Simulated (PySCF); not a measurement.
# A survey of 17O NMR shifts

PySCF calculation with geometry from GFN2-xTB and PBE0/pcSseg-1 with gauge-including orbitals; isolated molecule, single conformer, rapidly exchanging positions averaged, relativity neglected.

Shieldings were converted by a linear fit to measured shifts: 17O: δ = 266.70 − 0.911σ (rms 10.7 ppm, 155 shifts, 12.2 ppm with the 3 outliers that the fit left out vs liquid water, solution or neat liquid). Occasional misses reach two or three times the rms, and more in compound classes unlike the fitted ones.

Question: Give the 17O shifts of `C=C[C@@H]([SiH3])CS(=O)(=O)Cl`, `C[C@](F)(CC(F)(F)F)S(=O)(=O)Cl`, `CS(=O)(=O)[C@@H]1CCS1(=O)=O`, `C/C=C\c1ccoc1`.

Answer: 
```csv
compound,environment,δ (ppm)
[CH2:1]=[CH:2][C@@H:3]([SiH3:4])[CH2:5][S:6](=[O:7])(=[O:8])[Cl:9],O8: S=O oxygen,247.1
[CH2:1]=[CH:2][C@@H:3]([SiH3:4])[CH2:5][S:6](=[O:7])(=[O:8])[Cl:9],O7: S=O oxygen,232.9
[CH3:1][C@:2]([F:3])([CH2:4][C:5]([F:6])([F:7])[F:8])[S:9](=[O:10])(=[O:11])[Cl:12],O11: S=O oxygen,229.5
[CH3:1][C@:2]([F:3])([CH2:4][C:5]([F:6])([F:7])[F:8])[S:9](=[O:10])(=[O:11])[Cl:12],O10: S=O oxygen,220.0
[CH3:1][S:2](=[O:3])(=[O:4])[C@@H:5]1[CH2:6][CH2:7][S:8]1(=[O:9])=[O:10],O10: S=O oxygen,203.8
[CH3:1][S:2](=[O:3])(=[O:4])[C@@H:5]1[CH2:6][CH2:7][S:8]1(=[O:9])=[O:10],O3: S=O oxygen,163.3
[CH3:1][S:2](=[O:3])(=[O:4])[C@@H:5]1[CH2:6][CH2:7][S:8]1(=[O:9])=[O:10],O9: S=O oxygen,159.9
[CH3:1][S:2](=[O:3])(=[O:4])[C@@H:5]1[CH2:6][CH2:7][S:8]1(=[O:9])=[O:10],O4: S=O oxygen,143.9
C/C=C\c1ccoc1,aromatic ring oxygen,237.4
```

Question: Match the shifts 255.5, 157.1, 66.4, 26.2, -9.0, -52.2 ppm to `OCc1ccccc1`, `C=C(CF)c1cocn1`, `CCC1=C[SiH2]C=CO1`, `CO[SiH3]`, `C=CCO[SiH2]C#CC`, `C=C[SiH2]OC1=CCC1`.

Answer: 255.5: C=C(CF)c1cocn1 (aromatic ring oxygen); 157.1: CCC1=C[SiH2]C=CO1 (ether oxygen); 66.4: C=C[SiH2]OC1=CCC1 (oxygen bonded to C, Si); 26.2: OCc1ccccc1 (alcohol oxygen); -9.0: C=CCO[SiH2]C#CC (oxygen bonded to C, Si); -52.2: CO[SiH3] (oxygen bonded to C, Si).

Run times: 10 timed runs behind this (PBE0/pcSseg-1 NMR shielding; inputs of 9 to 18 atoms) took 4.3 s to 2.8 min of wall time each (median 45 s), on one thread of various Arm Neoverse and Intel Xeon processors (where recorded). Some hosts were shared with other jobs.
